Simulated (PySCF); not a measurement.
How the electrostatic solvation energy scales with the dielectric constant

System: fluoromethane (CH3F), singlet, at a GFN2-xTB geometry. Level: PBE/def2-SVPD run with PySCF. Sums are taken with unrounded values, so a last digit can differ.

IEF-PCM at a fixed geometry gives E(solvent) - E(gas) = -2.23 kcal/mol in acetonitrile (ε = 35.688). Other solvents: tetrahydrofuran (ε = 7.4257), chloroform (ε = 4.7113).

Problem. Estimate the other solvents by scaling with f(ε) = (ε - 1)/(2ε + 1) (Onsager, for a dipole).

Solution. f = 0.4793 for acetonitrile; each estimate is -2.23 × f(ε)/0.4793.
| solvent | f(ε) | estimate (kcal/mol) | IEF-PCM run (kcal/mol) |
|---|---|---|---|
| tetrahydrofuran | 0.4054 | -1.88 | -1.88 |
| chloroform | 0.3561 | -1.66 | -1.65 |
The scaling leaves out higher multipoles, the cavity's shape and the solute's polarisation. Cavity and dispersion terms are in neither column.
